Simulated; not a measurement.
All-electron atom: Pa II in [Rn] 5f2 7s2.

All-electron calculation, scalar-relativistic Kohn-Sham, PBEsol, spin-polarised, spherical densities, finite nucleus; open shells are filled with parallel spins first (spin-orbit coupling, left out, can overturn this in heavy ions); Fermi nuclear charge, rms radius 5.6995 fm. Program: a radial shooting solver on a logarithmic mesh with Libxc functionals.

Energy parts (hartree):
part                       energy
total                 -27183.7295
kinetic                31783.8917
electron-nucleus      -68632.8119
Hartree                10120.8385
exchange-correlation    -455.6479

Orbitals (lengths in bohr, moments of r in powers of bohr; <r^-3> diverges for s and p1/2):
| orbital | occ. | eigenvalue (hartree) | <1/r> | <r^-3> | <r^2> |
|---|---|---|---|---|---|
| 1s down | 1 | -4147.501 | 120.2 | - | 0.0002703 |
| 1s up | 1 | -4147.501 | 120.2 | - | 0.0002703 |
| 2s up | 1 | -772.5626 | 28.32 | - | 0.004043 |
| 2s down | 1 | -772.5624 | 28.32 | - | 0.004043 |
| 2p up | 3 | -644.8104 | 23.81 | 45320 | 0.003592 |
| 2p down | 3 | -644.8103 | 23.81 | 45320 | 0.003592 |
| 3s up | 1 | -194.5077 | 10.45 | - | 0.02589 |
| 3s down | 1 | -194.5021 | 10.45 | - | 0.02589 |
| 3p up | 3 | -158.9214 | 9.180 | 10940 | 0.02764 |
| 3p down | 3 | -158.9156 | 9.180 | 10940 | 0.02763 |
| 3d up | 5 | -127.3948 | 8.529 | 1229 | 0.02299 |
| 3d down | 5 | -127.3903 | 8.529 | 1229 | 0.02299 |
| 4s up | 1 | -49.36875 | 4.558 | - | 0.1199 |
| 4s down | 1 | -49.36484 | 4.558 | - | 0.1199 |
| 4p up | 3 | -37.73059 | 4.022 | 2860 | 0.1396 |
| 4p down | 3 | -37.72721 | 4.022 | 2859 | 0.1396 |
| 4d up | 5 | -25.80233 | 3.633 | 291.9 | 0.1527 |
| 4d down | 5 | -25.79869 | 3.633 | 291.8 | 0.1527 |
| 4f up | 7 | -13.09086 | 3.287 | 64.74 | 0.1539 |
| 4f down | 7 | -13.08527 | 3.287 | 64.74 | 0.1539 |
| 5s up | 1 | -11.08477 | 2.044 | - | 0.5205 |
| 5s down | 1 | -11.06537 | 2.046 | - | 0.5196 |
| 5p up | 3 | -7.51196 | 1.765 | 664.7 | 0.6627 |
| 5p down | 3 | -7.48561 | 1.768 | 667.1 | 0.6611 |
| 5d up | 5 | -3.70308 | 1.455 | 54.56 | 0.9360 |
| 5d down | 5 | -3.66837 | 1.459 | 54.86 | 0.9331 |
| 6s up | 1 | -1.96449 | 0.8737 | - | 2.528 |
| 6s down | 1 | -1.92347 | 0.8710 | - | 2.543 |
| 6p up | 3 | -1.10288 | 0.6997 | 108.9 | 3.821 |
| 6p down | 3 | -1.06967 | 0.6946 | 106.7 | 3.873 |
| 5f up | 2 | -0.36793 | 0.8724 | 4.812 | 2.945 |
| 7s up | 1 | -0.36302 | 0.3369 | - | 15.47 |
| 7s down | 1 | -0.35502 | 0.3321 | - | 15.86 |
| 5f down | 0 | -0.33035 | 0.8629 | 4.732 | 3.092 |
| 6d up | 0 | -0.32612 | 0.4388 | 4.520 | 9.712 |
| 6d down | 0 | -0.31028 | 0.4281 | 4.217 | 10.20 |
| 7p up | 0 | -0.21085 | 0.2555 | 13.38 | 26.52 |
| 7p down | 0 | -0.20714 | 0.2522 | 12.94 | 27.18 |

The highest occupied level is 7s down at -9.661 eV. The spin density at the nucleus is 0.73 e/bohr^3 (1s 0.03, 2s -0.43, 3s -3.10, 4s 2.85, 5s -15.28, 6s 9.75, 7s 6.90). The electron density at the nucleus is 6.289e+06 e/bohr^3 (large components only). The density falls to 0.001 e/bohr^3 at r = 5.02 bohr.

The calculation behind this took 0.3 s of wall time on one thread (processor not recorded).
